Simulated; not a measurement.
`N#[C][Sn]([F])([F])[C]#N` + `CC(Cl)(Cl)Cl` → `[CH3][Sn]([F])([F])[C]#N` + `N#CC(Cl)(Cl)Cl` at 298.15 K and 1 bar (formal exchange of groups at the Sn–C bond).

Computed with an electronic-structure code on PBE0-D4/def2-TZVP structures; ΔE is electronic, products minus reactants. CCSD(T)/CBS adds triple-zeta CCSD(T) − MP2 to the extrapolated MP2 energy (def2 sets, frozen cores). This one scheme is used for every species. Elements past krypton have def2 core potentials. For Sn outer-core shells are correlated without core-valence functions, which leaves a few kJ/mol of doubt a bond.

| species | CCSD(T)/CBS energy (Eh) | H − E (kJ/mol) | S (J/(mol·K)) |
| --- | --- | --- | --- |
| `N#[C][Sn]([F])([F])[C]#N` | -599.13719 | 77.6 | 394.3 |
| `CC(Cl)(Cl)Cl` | -1457.23880 | 142.6 | 319.2 |
| `[CH3][Sn]([F])([F])[C]#N` | -546.28404 | 151.8 | 400.5 |
| `N#CC(Cl)(Cl)Cl` | -1510.08202 | 65.2 | 332.3 |

H − E and S are ideal-gas, rigid-rotor, harmonic terms from PBE0-D4/def2-TZVP. 1 Eh = 2625.50 kJ/mol, R = 8.31446 J/(mol·K).

Problem. By hand: ΔE, ΔH, ΔS and ΔG.

Solution. ΔE = (-546.28404) + (-1510.08202) − (-599.13719) − (-1457.23880) = 0.00993 Eh = 26.1 kJ/mol. Δ(H − E) = 151.8 + 65.2 − 77.6 − 142.6 = -3.2, so ΔH = 22.9 kJ/mol. ΔS = 400.5 + 332.3 − 394.3 − 319.2 = 19.3 J/(mol·K). ΔG = 22.9 − 298.15 × (19.3)/1000 = 17.1 kJ/mol.

Problem. By hand: the equilibrium constant, and the temperature at which ΔG would vanish if ΔH and ΔS stayed fixed.

Solution. log₁₀ K = −ΔG/(RT ln 10) = -3.0. ΔG = 0 at ΔH/ΔS = 1187 K, though so small a ΔS makes that figure unsure.

ΔH outweighs TΔS. A doubt of 5 kJ/mol in ΔE shifts log₁₀ K by 0.9 here. Modes under 60 cm⁻¹, often nearly free rotors, make the harmonic entropy too high. These are equilibria of isolated gas molecules and say nothing of rates. Largest T1 diagnostic: 0.015 (customary marks: 0.02 for closed shells, 0.045 for open ones).

Wall times of runs on species here (6 to 9 atoms): PBE0-D4/def2-TZVP relaxation (4 runs), 11 to 37 s each on 2 to 4 threads, plus one NVIDIA H100 GPU for 2 of the runs; PBE0-D4/def2-TZVP vibrational analysis (4 runs), 45 s to 4 min each on 2 to 4 threads, plus one NVIDIA H100 GPU for 2 of the runs. They ran on AMD EPYC 7R13 or Intel Xeon Platinum 8375C (where recorded). Some hosts and some GPUs were shared, so the times are rough. The program was a development build.
